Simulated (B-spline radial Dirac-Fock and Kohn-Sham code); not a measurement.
Binding energies of Cm in different valence configurations

Model: multi-electron Dirac-Fock with separately optimised hole states, Breit and Lamb-shift corrections added in first order. Program: a radial atomic solver. Electron correlation is not included.

Reference: the tabulated ground configuration [Rn] 5f7 6d1 7s2, with 2p3/2 18978.4 eV, 5p1/2 323.1 eV, 5p3/2 250.7 eV, 5d3/2 138.0 eV, 6p1/2 39.50 eV, 6p3/2 27.24 eV, Kα1 109259.8 eV, Kβ1 123382.7 eV, Lα1 14957.7 eV, Lβ2 18098.9 eV.

**Question.** One of these configurations gives the following shifts from the reference, in eV: average energy +0.68, 2p3/2 +3.04, 5p1/2 +2.99, 5p3/2 +3.01, 5d3/2 +3.00, 6p1/2 +2.75, 6p3/2 +2.54, Kα1 -0.08, Kβ1 -0.06, Lα1 +0.03, Lβ2 +0.05. Which?
A. [Rn] 5f8 7s2
B. [Rn] 5f7 6d3
C. [Rn] 5f8 6d1 7s1
D. [Rn] 5f7 7s2 7p1
E. [Rn] 5f9 6d1
F. [Rn] 5f7 6d1 7s1 7p1
G. [Rn] 5f6 6d1 7s2 7p1
H. [Rn] 5f5 6d3 7s2

**Answer.** D. The others give [Rn] 5f9 6d1: 2p3/2 -12.07; [Rn] 5f6 6d1 7s2 7p1: 2p3/2 +9.03; [Rn] 5f5 6d3 7s2: 2p3/2 +11.93; [Rn] 5f7 6d3: 2p3/2 -2.52; [Rn] 5f8 7s2: 2p3/2 -5.62; [Rn] 5f7 6d1 7s1 7p1: 2p3/2 +1.44; [Rn] 5f8 6d1 7s1: 2p3/2 -6.78.

Values without a named source are computed, but for edge energies of neutral atoms, which are taken from tables.
